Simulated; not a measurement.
All-electron atom: Tc in [Kr] 4d5 5s2 (the NIST ground configuration).

All-electron calculation, Dirac Kohn-Sham, LDA (Slater exchange, VWN5 correlation), spin-unpolarised, spherical densities, point nucleus; open shells are shared between the two j in proportion to 2j + 1. Program: a radial shooting solver on a logarithmic mesh with Libxc functionals.

Energy parts (hartree):
| part | energy |
|---|---|
| total | -4281.95318 |
| kinetic | 4446.67131 |
| electron-nucleus | -10351.58642 |
| Hartree | 1747.03983 |
| exchange-correlation | -124.07790 |

Orbitals (lengths in bohr, moments of r in powers of bohr; r(max) is where P^2 peaks):
1s1/2: occ. 2; eigenvalue (hartree) -765.4866; <r^4> 6.542e-06; <r^2> 0.001589; <1/r> 44.66; r(max) 0.02230; small-component weight 2.46e-02
2s1/2: occ. 2; eigenvalue (hartree) -109.2176; <r^4> 0.001200; <r^2> 0.02637; <1/r> 10.19; r(max) 0.1264; small-component weight 5.06e-03
2p1/2: occ. 2; eigenvalue (hartree) -100.7806; <r^4> 0.0007927; <r^2> 0.01985; <1/r> 10.17; r(max) 0.09815; small-component weight 5.08e-03
2p3/2: occ. 4; eigenvalue (hartree) -96.44203; <r^4> 0.0008923; <r^2> 0.02121; <1/r> 9.663; r(max) 0.1021; small-component weight 4.90e-03
3s1/2: occ. 2; eigenvalue (hartree) -19.00423; <r^4> 0.06086; <r^2> 0.1983; <1/r> 3.502; r(max) 0.3730; small-component weight 1.36e-03
3p1/2: occ. 2; eigenvalue (hartree) -15.75951; <r^4> 0.06229; <r^2> 0.1954; <1/r> 3.405; r(max) 0.3596; small-component weight 1.31e-03
3p3/2: occ. 4; eigenvalue (hartree) -15.03341; <r^4> 0.06872; <r^2> 0.2055; <1/r> 3.281; r(max) 0.3691; small-component weight 1.27e-03
3d3/2: occ. 4; eigenvalue (hartree) -9.27066; <r^4> 0.06920; <r^2> 0.1896; <1/r> 3.101; r(max) 0.3093; small-component weight 1.15e-03
3d5/2: occ. 6; eigenvalue (hartree) -9.13094; <r^4> 0.07143; <r^2> 0.1927; <1/r> 3.069; r(max) 0.3120; small-component weight 1.14e-03
4s1/2: occ. 2; eigenvalue (hartree) -2.69584; <r^4> 2.432; <r^2> 1.266; <1/r> 1.302; r(max) 0.9475; small-component weight 3.23e-04
4p1/2: occ. 2; eigenvalue (hartree) -1.74328; <r^4> 3.685; <r^2> 1.520; <1/r> 1.181; r(max) 1.004; small-component weight 2.74e-04
4p3/2: occ. 4; eigenvalue (hartree) -1.63315; <r^4> 4.110; <r^2> 1.604; <1/r> 1.144; r(max) 1.029; small-component weight 2.62e-04
4d3/2: occ. 2; eigenvalue (hartree) -0.25680; <r^4> 28.36; <r^2> 3.615; <1/r> 0.7951; r(max) 1.266; small-component weight 1.37e-04
4d5/2: occ. 3; eigenvalue (hartree) -0.24621; <r^4> 30.19; <r^2> 3.719; <1/r> 0.7846; r(max) 1.278; small-component weight 1.34e-04
5s1/2: occ. 2; eigenvalue (hartree) -0.19321; <r^4> 248.0; <r^2> 12.28; <1/r> 0.3931; r(max) 2.717; small-component weight 3.66e-05

The highest occupied level is 5s1/2 at -5.258 eV. Summed over all electrons, <r^2> = 58.65 bohr^2, which gives a Langevin (diamagnetic) susceptibility term of -46.4 x 10^-6 cm^3/mol. The density falls to 0.001 e/bohr^3 at r = 4.74 bohr. For comparison, the ionisation energy in NIST's Atomic Spectra Database is 7.119 eV (measured). In exact Kohn-Sham theory the highest level is minus the ionisation energy, but local and semilocal functionals leave it too shallow, through self-interaction and a potential that decays too fast; potentials with the right tail come closer.

Beside tabulated values, note that spin-unpolarised runs miss the spin-polarisation part of the exchange energy of open shells.

Run time: the calculation behind this took 0.17 s of wall time on one thread (processor not recorded).
